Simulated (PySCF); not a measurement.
Al(H)2(Cl)(HOMe) (CH6AlClO), SMILES CO.[AlH2][Cl] (of its parts, which are bonded in the computed structure), neutral, multiplicity 1. Atoms are numbered in the order given.

```xyz
10

Al     1.0569     0.1614     0.3534
H      1.0013     0.6130     1.8806
H      2.2890     0.5522    -0.5756
Cl     0.0595    -1.7045    -0.0363
C     -1.6569     1.4073    -0.0967
O     -0.2705     1.3581    -0.4854
H     -1.7850     2.0228     0.8065
H     -1.9439     0.3688     0.1091
H     -2.2572     1.7991    -0.9291
H      0.0497     2.2141    -0.8062
```
Charge 0, spin multiplicity 1.

The structure is a stationary point at r2SCAN-D4/def2-SVP. The structure was generated by enumeration; whether it is a known compound was not checked.

Two levels are set side by side: PBE/pcSseg-1 (PySCF) and PBE0/pcSseg-1 (PySCF). GIAO shifts against H2O (¹⁷O), HCl (³⁵Cl), TMS (¹H), TMS (¹³C) at the same level; non-relativistic, no solvent, atoms listed together averaged. Without spin–orbit terms, shifts of atoms bonded to Cl or Br come out too high at both levels. Differences are taken from unrounded values.

```csv
quantity,PBE0,PBE,PBE minus PBE0
δ(³⁵Cl) of Cl4 (ppm),-42.8,-24.1,18.7
δ(¹³C) of C5 (ppm),56.5,57.5,0.9
δ(¹⁷O) of O6 (ppm),22.2,30.8,8.6
δ(¹H) of H10 (ppm),2.08,1.85,-0.23
```

Rough cost on one machine, each run with all the roots and properties that it gave: PBE0 against PBE within a factor of 2.
